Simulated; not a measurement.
Polarisabilities and homonuclear dispersion coefficients (atomic units). Method: scalar-relativistic Kohn-Sham, exchange-only LDA, spin-polarised, spherical densities, finite nucleus; open shells are filled with parallel spins first (spin-orbit coupling, left out, can overturn this in heavy ions); Fermi nuclear charge, rms radius of each element as measured or else 0.836 A^(1/3) + 0.57 fm; computed with a radial shooting solver on a logarithmic mesh with Libxc functionals. Response by self-consistent Sternheimer equations with the Hartree and adiabatic exchange-only LDA kernel, the relativistic mass of each level held fixed and spin-orbit coupling left out. For heavy and open-shell atoms this level of theory can miss by tens of per cent. "Uncoupled" leaves out the induced potential. Quadrupole and octupole values are given only where no p, d or f shell is open.

| species | configuration | alpha1 (bohr^3) | alpha1, uncoupled | alpha2 (bohr^5) | alpha3 (bohr^7) | C6 | C8 | recommended alpha1 |
|---|---|---|---|---|---|---|---|---|
| Cl2+ | [Ne] 3s2 3p3 | 5.970 | 9.749 | - | - | 21.42 | - | - |
| Pu | [Rn] 5f6 7s2 | 162.7 | 359.7 | - | - | - | - | 132 +/- 20 |
| Cf3+ | [Rn] 5f9 | 7.820 | 17.31 | - | - | 55.76 | - | - |
| I2+ | [Kr] 4d10 5s2 5p3 | 13.96 | 23.32 | - | - | 98.30 | - | - |
| Ag | [Kr] 4d10 5s1 | 51.30 | 81.59 | 504.6 | 10670 | 414.3 | 21730 | 55 +/- 8 |
| F | [He] 2s2 2p5 | 4.563 | 5.337 | - | - | 12.48 | - | 3.74 +/- 0.08 |
| Cr3+ | [Ar] 3d3 | 2.304 | 2.968 | - | - | 5.863 | - | - |

Recommended values: Schwerdtfeger and Nagle, table of static dipole polarisabilities (2023 update), measured or computed.

Run times: 7 timed runs behind this took 0.53 to 6.7 s of wall time each (median 2.5 s), on one thread (processor not recorded).
